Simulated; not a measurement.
Coherent X-ray form factor from a spherical all-electron density. All-electron calculation, scalar-relativistic Kohn-Sham, PBE, spin-polarised, spherical densities, finite nucleus; Fermi nuclear charge, rms radius of each element as measured or else 0.836 A^(1/3) + 0.57 fm. Program: a radial shooting solver on a logarithmic mesh with Libxc functionals.

| sin(theta)/lambda (1/angstrom) | f0 (electrons) |
|---|---|
| 0.05 | 92.330 |
| 0.1 | 88.462 |
| 0.15 | 83.915 |
| 0.2 | 79.253 |
| 0.25 | 74.676 |
| 0.3 | 70.347 |
| 0.4 | 62.765 |
| 0.5 | 56.535 |
| 0.6 | 51.288 |
| 0.8 | 42.827 |
| 1 | 36.383 |
| 1.25 | 30.165 |
| 1.5 | 25.188 |
| 2 | 18.205 |

The species is in the configuration that NIST lists as its ground one. Which atom or ion scatters so?

Answer. Neutral plutonium, [Rn] 5f6 7s(up 1, down 1). Extrapolating in s^2 from the first two rows gives f0(0) = 93.6, near the electron count 94; among species with that count, the fall with angle is slower the higher Z, and the table is that of Z = 94; from so few rows the species is fixed only to a neighbour or two.

Time and hardware: the calculation behind this took 0.37 s of wall time on one thread (processor not recorded).
